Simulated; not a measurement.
Reactions of C2H5BBrF (`CCB(F)Br`).

Gas-phase electronic energies from the program, PBE0-D4/def2-TZVP geometries. CCSD(T)/CBS adds triple-zeta CCSD(T) − MP2 to the extrapolated MP2 energy (def2 sets, frozen cores). This one scheme is used for every species. def2 core potentials past Kr. For Br, Hf, Se, Sn outer-core shells are correlated without core-valence functions, which leaves a few kJ/mol of doubt a bond. Scalar relativity is left out up to krypton. One conformer a species, not always the lowest.

(1) Order these by ΔE at CCSD(T)/CBS, lowest first. (Estimate.)
A. `CCB(F)Br` + `[F][Hf]([F])([F])[SH]` → `CCB(F)S` + `[F][Hf]([F])([F])[Br]`
B. `CCB(F)Br` + `CCN` → `CCCCN` + `FBBr`
C. `CCB(F)Br` + H₂O → `OB(F)Br` + ethane
D. `CCB(F)Br` + `[CH3][SnH2][F]` → `CCB(C)F` + `[F][SnH2][Br]`
E. `CCB(F)Br` + `C[Se][SiH2]O` → `O[SiH2]B(F)Br` + `CC[Se]C`
F. `CCB(F)Br` + `CB(N)F` → `NB(F)Br` + `CCB(C)F`
G. `CCB(F)Br` + ethane → `CCB(F)CC` + HBr

Largest T1 diagnostic: 0.016, for `[F][Hf]([F])([F])[SH]`.

## Answers

(1) C (-29.0 kcal/mol), A (-14.1 kcal/mol), D (-8.9 kcal/mol), F (+2.6 kcal/mol), B (+11.9 kcal/mol), G (+20.1 kcal/mol), E (+31.9 kcal/mol).

Wall-clock times of runs on species here (2 to 16 atoms): PBE0-D4/def2-TZVP relaxation (20 runs), 0.8 s to 2.6 min each; PBE0-D4/def2-TZVP vibrational analysis (18 runs), 0.8 s to 3.4 min each. They ran on 2 to 4 threads of various AMD EPYC, Arm Neoverse and Intel Xeon processors (where recorded). Some hosts were shared, and the program was a development build.
